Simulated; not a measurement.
Reactions of C2H8BGa (`CB[CH2][GaH2]`).

Gas-phase electronic energies from the program, PBE0-D4/def2-TZVP geometries. CCSD(T)/CBS adds triple-zeta CCSD(T) − MP2 to the extrapolated MP2 energy (def2 sets, frozen cores). This one scheme is used for every species. DFT in def2-TZVPP. def2 core potentials past Kr. For Ga, Ge, I, In, Se outer-core shells are correlated without core-valence functions, which leaves a few kJ/mol of doubt a bond. Scalar relativity is left out up to krypton. One conformer a species, not always the lowest.

```csv
reaction,ωB97X-V (kcal/mol),HF/CBS(def2) (kcal/mol),B2PLYP (kcal/mol)
`CB[CH2][GaH2]` + `[NH2][In]([OH])[SH]` → `C[O][In]([NH2])[SH]` + `B[CH2][GaH2]`,24.9,23.1,25.3
`CB[CH2][GaH2]` + H₂ → `CBC` + `[GaH3]`,-1.2,-8.0,-0.8
`CB[CH2][GaH2]` + `NC=[Se]` → `CBNC=[Se]` + `[CH3][GaH2]`,-19.2,-20.8,-20.3
`CB[CH2][GaH2]` + `[CH3][AlH2]` → `[CH3][AlH][CH2][GaH2]` + `BC`,3.3,2.6,2.9
`CB[CH2][GaH2]` + `FC[SiH2]I` → `B[CH2][GaH2]` + `C[SiH](I)CF`,-1.8,-1.4,-1.7
`CB[CH2][GaH2]` + CH₃SH → `CBCSC` + `[GaH3]`,13.9,13.6,15.9
`CB[CH2][GaH2]` + `O[SiH2][SiH3]` → `CBO[SiH2][SiH3]` + `[CH3][GaH2]`,-25.8,-28.8,-25.8
`CB[CH2][GaH2]` + `O[SiH](Cl)[GeH3]` → `CO[SiH](Cl)[GeH3]` + `B[CH2][GaH2]`,24.7,22.3,25.2
`CB[CH2][GaH2]` + `O[SiH2]I` → `CB[SiH](O)I` + `[CH3][GaH2]`,10.5,13.1,11.3
`CB[CH2][GaH2]` + `[SH][GeH3]` → `CB[S][GeH3]` + `[CH3][GaH2]`,-14.3,-13.6,-14.6
```

(1) Give the CCSD(T)/CBS values in the same order. (Best estimate.)

Largest T1 diagnostic: 0.017, for `CBNC=[Se]`.

Results:

(1) The program gave: 26.2, 2.1, -20.0, 2.8, -2.1, 16.6, -24.7, 26.1, 11.1, -14.1 kcal/mol.

Wall times of runs on species here (2 to 14 atoms): PBE0-D4/def2-TZVPP single point (25 runs), 0.05 to 14 s each on 2 to 4 threads; PBE0-D4/def2-TZVP vibrational analysis (18 runs), 0.15 s to 7.5 min each on 2 to 4 threads, plus one NVIDIA H100 GPU for one of the runs. They ran on various AMD EPYC, Arm Neoverse and Intel Xeon processors (where recorded). Some hosts and some GPUs were shared, so the times are rough. The program was a development build.
